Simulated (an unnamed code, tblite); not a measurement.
Cost and result up the ladder for cis-V(MeOH)2(malonaldehydate)2 (C8H14O6V) (29 atoms). The state is a quartet with charge 0. Geometry: PBE-D4/def2-SVP.

```xyz
29

V    -0.136   -0.146    0.061
O     1.233   -1.625    0.907
C     2.555   -1.762    0.375
H     0.705   -2.421    0.688
H     3.082   -2.615    0.853
H     3.092   -0.826    0.617
H     2.535   -1.887   -0.728
O     1.428    1.362   -0.059
C     1.178    2.639    0.552
H     1.604    1.484   -1.013
H     2.094    3.266    0.528
H     0.885    2.427    1.596
H     0.335    3.163    0.055
O    -1.384   -1.691    0.174
C    -2.173   -1.914    1.173
C    -2.255   -1.179    2.368
C    -1.466   -0.044    2.663
O    -0.594    0.492    1.889
H    -2.846   -2.797    1.065
H    -2.978   -1.512    3.126
H    -1.610    0.443    3.656
O     0.586   -0.702   -1.729
C     0.224   -0.202   -2.861
C    -0.749    0.801   -3.051
C    -1.490    1.400   -2.011
O    -1.379    1.170   -0.750
H     0.734   -0.609   -3.765
H    -0.962    1.120   -4.082
H    -2.250    2.165   -2.297
```

The unnamed code on 2 threads of AMD EPYC 7R13 on a shared host and a share (18 GiB) of an NVIDIA H100 80GB HBM3; xTB runs through tblite. Times are rough, summed over both states, and most runs start from the orbitals of an earlier one. PBE0-D4/def2-TZVP serves as the yardstick here, not as an exact answer. The other state is a triplet.

The xTB rows come from tblite. LC-ωPBE has ω = 0.4 bohr⁻¹. Single mean-field runs in def2-TZVP are fitted with def2-universal-jkfit.

Raw xTB energies of ions are shifted by several eV, and xTB has no spin-polarisation term.

```
                            level  functions  wall time
                         GFN2-xTB         79          –
                         GFN1-xTB         93          –
                     HF/def2-TZVP        563      9.9 s
              revPBE-D4/def2-TZVP        563       14 s
   PBE-D4/def2-TZVP (with forces)        563       17 s
r2SCAN-D4/def2-TZVP (with forces)        563       21 s
                PBE0-D4/def2-TZVP        563       22 s
                LC-ωPBE/def2-TZVP        563       22 s
```

Problem. Estimate what each level gives for the vertical IE (eV).

Solution. 
```csv
level,vertical IE (eV),difference from PBE0-D4/def2-TZVP (eV)
GFN2-xTB,10.45,4.84
GFN1-xTB,11.16,5.55
HF/def2-TZVP,4.76,-0.85
revPBE-D4/def2-TZVP,5.54,-0.06
PBE-D4/def2-TZVP (with forces),5.53,-0.07
r2SCAN-D4/def2-TZVP (with forces),5.65,0.05
PBE0-D4/def2-TZVP,5.61,0.00
LC-ωPBE/def2-TZVP,5.64,0.03
```
